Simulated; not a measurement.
Question: The curium ion Cm4+, configuration [Hg] 5f(up 4, down 4) 6p(up 2, down 2) (spins set by hand, not the high-spin state). Method: scalar-relativistic Kohn-Sham, PBEsol, spin-polarised, spherical densities, point nucleus; computed with a radial shooting solver on a logarithmic mesh with Libxc functionals. Some entries of the table are withheld. Estimate them.

orbital  occ.  eigenvalue (eV)  <r> (bohr)
1s          2        -128981.3     0.01278
2s          2        -24548.31     0.05364
2p          6        -20057.34     0.05065
3s          2        -6310.971      0.1386
3p          6        -5078.206      0.1439
3d         10              (1)      0.1312
4s          2        -1676.261      0.2987
4p          6        -1274.683      0.3238
4d         10        -896.9166      0.3352
4f         14        -505.1731      0.3275
5s          2        -409.1836      0.6129
5p          6        -282.4168         (2)
5d         10        -156.2848      0.8065
6s          2         -92.2662       1.336
6p          4         -61.4788       1.627
5f          8         -42.4117         (3)

Answer: 
(1) 3d eigenvalue (eV): -4084.604
(2) 5p <r> (bohr): 0.6930
(3) 5f <r> (bohr): 1.189

Time and hardware: the run behind this took 0.32 s of wall time on one thread (processor not recorded).
